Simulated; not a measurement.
No V, 98 electrons, occupied as [Rn] 5f12.

Calculated with a radial shooting solver on a logarithmic mesh with Libxc functionals: scalar-relativistic Kohn-Sham, BLYP, spin-polarised, spherical densities, finite nucleus; open shells are filled with parallel spins first (spin-orbit coupling, left out, can overturn this in heavy ions); Fermi nuclear charge, rms radius 5.9 fm (estimated from 0.836 A^(1/3) + 0.57 fm).

Energy parts (hartree):
total: -36539.6536
kinetic: 45156.5165
electron-nucleus: -94350.6534
Hartree: 13225.6257
exchange-correlation: -571.1424

Orbitals (lengths in bohr, moments of r in powers of bohr; <r^-3> diverges for s and p1/2):
orbital  occ.  eigenvalue (hartree)      <r>  <r^-3>       <r^4>
1s down     1             -5512.381  0.01161       -   1.106e-07
1s up       1             -5512.381  0.01161       -   1.106e-07
2s up       1             -1075.496  0.04870       -  0.00001431
2s down     1             -1075.496  0.04870       -  0.00001431
2p up       3             -856.6045  0.04691   74730  0.00001473
2p down     3             -856.6041  0.04691   74730  0.00001473
3s up       1             -281.4576   0.1261       -   0.0005037
3s down     1             -281.4453   0.1261       -   0.0005037
3p up       3             -222.0777   0.1329   18890   0.0006586
3p down     3             -222.0645   0.1329   18890   0.0006586
3d up       5             -178.5760   0.1216    1886   0.0005176
3d down     5             -178.5654   0.1216    1886   0.0005176
4s up       1             -77.06558   0.2703       -    0.009680
4s down     1             -77.05770   0.2703       -    0.009680
4p up       3             -57.75586   0.2959    5243     0.01431
4p down     3             -57.74939   0.2959    5242     0.01430
4d up       5             -41.17902   0.3057   486.4     0.01751
4d down     5             -41.17171   0.3056   486.3     0.01750
4f up       7             -24.63379   0.2945   112.8     0.01737
4f down     7             -24.62208   0.2945   112.8     0.01735
5s up       1             -19.22990   0.5453       -      0.1539
5s down     1             -19.19422   0.5450       -      0.1535
5p up       3             -12.99161   0.6204    1380      0.2644
5p down     3             -12.94690   0.6200    1383      0.2639
5d up       5              -7.24818   0.7129   108.6      0.4964
5d down     5              -7.19825   0.7126   108.8      0.4965
6s up       1              -4.07079    1.177       -       3.392
6s down     1              -4.03209    1.180       -       3.434
6p up       3              -2.56315    1.462   228.9       8.379
6p down     3              -2.53680    1.469   225.6       8.545
5f up       7              -1.99737   0.9721   14.59       2.404
5f down     5              -1.95048   0.9773   14.51       2.490

The highest occupied level is 5f down at -53.075 eV. The spin density at the nucleus is -8.95 e/bohr^3 (1s 0.02, 2s -2.03, 3s -13.89, 4s 12.98, 5s -42.09, 6s 36.06).

The calculation behind this needed 0.46 s of wall time on one thread (processor not recorded).
